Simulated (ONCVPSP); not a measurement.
PBE ONCV dataset for curium, scalar-relativistic all-electron reference.

ONCVPSP 4.0.1 input, shortened (lines: element, Z, core and valence counts, functional; n l f; lmax; l rc ep ncon nbas qcut; lloc lpopt rc5 dvloc0; l nproj debl; icmod fcfact rcfact), PBE, scalar-relativistic:

```
  Cm 96.00   13    5        4      upf
    1    0    2.00
    2    0    2.00
    2    1    6.00
    3    0    2.00
    3    1    6.00
    3    2   10.00
    4    0    2.00
    4    1    6.00
    4    2   10.00
    4    3   14.00
    5    0    2.00
    5    1    6.00
    5    2   10.00
    5    3    7.00
    6    0    2.00
    6    1    6.00
    6    2    1.00
    7    0    1.00
    3
    0    2.15    0.00    4    7    4.50
    1    1.70    0.00    4    7    4.90
    2    3.05    0.00    4    8    6.20
    3    1.30    0.00    4    9   15.40
    4    4    1.10    4.00
    0    2    1.50
    1    2    1.20
    2    2    0.40
    3    3    1.40
    3    4.00    1.55
```

Task: Does the generator finish with these settings?

Result: Yes, a potential is produced and its reference levels are reproduced.

Task: Estimate the cutoffs (Ha) at which the residual kinetic energy of the hardest occupied pseudo-wave falls to 1 and 0.1 mHa per electron.

Result: 74 Ha and 85 Ha.

Task: What does a ghost test show?

Result: No bound ghost flagged; GHOST(+) flagged for s at 1.57 eV, p at 118.3 eV.

Task: Which valence shell sets the plane-wave cutoff?

Result: 5f: 74 Ha for 1 mHa per electron, against 37 Ha for 6p.

Task: Tests: 5f7 6s2 6p6 6d1 7s2; 5f7 6s2 6p6 6d1 7s0; 5f7 6s2 6p6 6d0 7s0; 5f7 6s2 6p6 6d1 7s1 7p1. Which has the largest error in its energy relative to the reference configuration, and how large is it?

Result: 5f7 6s2 6p6 6d0 7s0, with -32 meV (all-electron minus pseudo) on +31.57 eV.

The ONCVPSP run behind this took 7.8 s of wall time on one thread (processor not recorded).
